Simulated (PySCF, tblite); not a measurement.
Isomers of [C8H12]- (charge -1 and doublet state), one GFN2-xTB conformer each. Single-point energies are computed at B3LYP/pcH-1 (PySCF, gas phase, no added dispersion term), electronic only. GFN2-xTB treats the open shell by occupation alone, and not every SCF solution was tested for stability.

```csv
SMILES,GFN2-xTB relative energy (kJ/mol)
CC(C)[C-]1[CH]C=CC1,18.0
CC[CH-][C]1C=C[C@H]1C,111.4
C[C-](C)[C]1C=CCC1,0.0
```

Conformers: `[CH3:1][CH:2]([CH3:3])[C-:4]1[CH:5][CH:6]=[CH:7][CH2:8]1` (charge -1 and doublet state) with C1–C2–C4–C5 -117°; `[CH3:1][CH2:2][CH-:3][C:4]1[CH:5]=[CH:6][C@H:7]1[CH3:8]` (charge -1 and doublet state) with C1–C2–C3–C4 102°, C2–C3–C4–C5 -179°; `[CH3:1][C-:2]([CH3:3])[C:4]1[CH:5]=[CH:6][CH2:7][CH2:8]1` (charge -1 and doublet state) with C1–C2–C4–C5 -9°.

What does B3LYP/pcH-1 give for the same structures?

```
               SMILES  B3LYP/pcH-1 E (Eh)  B3LYP/pcH-1 (kJ/mol)  GFN2-xTB (kJ/mol)  point group
   C[C-](C)[C]1C=CCC1          -312.03608                   0.0                0.0            –
  CC(C)[C-]1[CH]C=CC1          -312.03104                  13.2               18.0            –
CC[CH-][C]1C=C[C@H]1C          -311.99846                  98.8              111.4           C1
```

Both levels put the same isomer lowest; measured from each level's own lowest isomer, the values differ by up to 12.6 kJ/mol (CC[CH-][C]1C=C[C@H]1C: 111.4 against 98.8). As drawn, the highest has a four-membered ring, which the lowest lacks. Neighbours under 21 kJ/mol apart (C[C-](C)[C]1C=CCC1 and CC(C)[C-]1[CH]C=CC1) can change places with a better method, another conformer or zero-point energy.

What happens when harmonic zero-point energies from GFN2-xTB frequencies are added?

| SMILES | ZPE (kJ/mol) | electronic (kJ/mol) | with ZPE (kJ/mol) |
| --- | --- | --- | --- |
| C[C-](C)[C]1C=CCC1 | 440.3 | 0.0 | 0.0 |
| CC(C)[C-]1[CH]C=CC1 | 440.8 | 13.2 | 13.8 |
| CC[CH-][C]1C=C[C@H]1C | 441.6 | 98.8 | 100.1 |

The zero-point energies span 1.3 kJ/mol. The order is unchanged.

Wall time of the runs with 20 atoms in the input: PySCF (3 runs), 87 s to 1.8 min each. They ran on one thread of Arm Neoverse V1 or Arm Neoverse V2. The times give a sense of scale. The hosts were shared with other jobs.
